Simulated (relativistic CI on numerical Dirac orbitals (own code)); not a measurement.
Cn84+: sensitivity of the levels to the model

Base calculation: Dirac-Coulomb-Breit CI, KLI orbitals optimised for each configuration, model QED, unscaled Slater integrals.

CI space (outside the closed core [Ne] 3s2): 3p6 3d10, 3p6 3d9 4s, 3p6 3d9 4p, 3p6 3d9 4d, 3p5 3d10 4s, 3p6 3d9 4f, 3p6 3d8 4s2, 3p6 3d8 4s 4p, 3p5 3d10 4p, 3p6 3d8 4s 4d, 3p6 3d9 5s, 3p6 3d8 4p2, 3p5 3d9 4s2, 3p5 3d10 4d, 3p6 3d9 5p, 3p5 3d10 4f. Levels of other configurations are missing.

Variants: (1) valence Slater integrals scaled by 0.9; (2) QED terms removed. Shifts of the energy above 3p6 3d10 1S_0, in eV, for the lowest level and the first level of each name with at least 55 % of one term (blank where a level changes its place among those of its configuration and J or its character, or is not in the variant):

```tsv
Level	Base	Δ(1)	Δ(2)
3p6 3d10 1S_0	0.00	0.00	0.00
3p6 3d9 4s 3D_3	3944.21	+0.22	-8.51
3p6 3d9 4s 1D_2	3948.24	-0.15	-8.50
3p6 3d9 4s 3D_1	4419.79	+0.17	-9.39
3p6 3d9 4s 3D_2	4421.77	-0.09	-9.39
3p6 3d9 4p 3F°_2	4622.81	+0.44	-3.14
3p5 3d10 4s 3P°_2	5096.51	+1.25	-3.45
3p5 3d10 4s 1P°_1	5100.78	+1.02	-3.38
3p6 3d9 4p 3F°_4	5140.59	+0.31	-2.03
3p6 3d9 4p 3D°_3	5150.11	-0.59	-2.02
3p6 3d9 4d 1P_1	5593.72	+0.96	-0.22
3p6 3d9 4d 3G_5	5596.23	+0.59	-0.22
3p6 3d9 4d 3D_3	5604.30	-0.07	-0.22
3p6 3d9 4d 3F_4	5607.54	-0.43	-0.22
3p6 3d9 4p 3P°_0	5611.73	+0.84	-2.90
3p6 3d9 4d 3P_0	5659.53	-4.17	-0.25
3p6 3d9 4f 3P°_0	5863.00	+2.14	+0.26
3p6 3d9 4f 3P°_1	5870.24	+1.39	+0.26
3p6 3d9 4d 3G_3	5893.86	+0.47	-0.78
3p6 3d9 4d 3D_1	5894.26	+0.50	-0.78
3p6 3d9 4d 3F_2	5905.37	-0.57	-0.78
3p6 3d9 4f 3H°_6	5929.71	+0.94	+0.07
```

At this charge energies of transitions that change n are usually good to better than 1 %, and those within a shell (Δn = 0) to a few per cent.

Ionisation energy from the two ground configurations alone: base 12267.7 eV.

LS names give the leading component of a level, which can be under half, so a name can repeat, a term be missing and a line seem to break the LS rules.

Cost: 3 timed runs behind this took 0.81 to 1.4 s of wall time each, on one thread (processor not recorded).
